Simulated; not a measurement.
Question: Th82+, 8 electrons, occupied as [He] 2s2 2p4. Calculated with a radial shooting solver on a logarithmic mesh with Libxc functionals: scalar-relativistic Kohn-Sham, PBE, spin-unpolarised, spherical densities, finite nucleus; Fermi nuclear charge, rms radius 5.7848 fm. Some entries of the table are withheld. Estimate them.

orbital,occ.,eigenvalue (hartree),r(max) (bohr)
1s,2,(1),0.008446
2s,2,-1062.962,(2)
2p,4,(3),0.04164
3s,0,-443.8618,0.1321
3p,0,-409.2146,0.1315
3d,0,-387.7826,(4)

Answer: 
(1) 1s eigenvalue (hartree): -4383.681
(2) 2s r(max) (bohr): 0.04934
(3) 2p eigenvalue (hartree): -944.2282
(4) 3d r(max) (bohr): 0.1039

Cost: the run behind this took 0.04 s (wall time) on one thread (processor not recorded).
